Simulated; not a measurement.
All-electron atom: U31+ in [Kr] 4d10 4f14 5s1.

Calculated with a radial shooting solver on a logarithmic mesh with Libxc functionals: scalar-relativistic Kohn-Sham, PBE, spin-unpolarised, spherical densities, point nucleus.

Energy parts (eV):
| part | energy |
|---|---|
| total | -749454.58 |
| kinetic | 884408.17 |
| electron-nucleus | -1842864.53 |
| Hartree | 220902.33 |
| exchange-correlation | -11900.56 |

Orbitals (lengths in bohr, moments of r in powers of bohr; r(max) is where P^2 peaks; r(90%) holds 90 % of the orbital's charge):
orbital  occ.  eigenvalue (eV)  r(90%)       <r^4>    r(max)  <1/r>
1s          2        -117037.1  0.0253   1.950e-07  0.008111  123.1
2s          2        -22619.72  0.0894  0.00002669   0.04825  28.99
2p          6        -18933.94  0.0873  0.00002435   0.04126  24.16
3s          2        -6365.801   0.217   0.0009373    0.1365  10.70
3p          6        -5342.118   0.227    0.001118    0.1393  9.339
3d         10        -4460.837   0.213   0.0008596    0.1138  8.668
4s          2        -2251.629   0.453     0.01829    0.3029  4.704
4p          6        -1913.403   0.490     0.02486    0.3232  4.151
4d         10        -1575.815   0.515     0.02981    0.3250  3.775
4f         14        -1220.430   0.519     0.02996    0.2799  3.464
5s          1        -1082.453   0.848      0.2298    0.6012  2.346

The highest occupied level is 5s at -1082.5 eV. Summed over all electrons, <r^2> = 5.160 bohr^2, which gives a Langevin (diamagnetic) susceptibility term of -4.09 x 10^-6 cm^3/mol. For comparison, the ionisation energy in NIST's Atomic Spectra Database is 1110 eV (theoretical). In exact Kohn-Sham theory the highest level is minus the ionisation energy; the functional's error, spin-orbit coupling or QED terms that a run lacks, the filling of open shells and the uncertainty of a tabulated value can all part the two.

Beside tabulated values, note that spin-unpolarised runs miss the spin-polarisation part of the exchange energy of open shells, and scalar-relativistic runs lack spin-orbit coupling.

Timing: the run behind this took 0.14 s of wall time on one thread (processor not recorded).
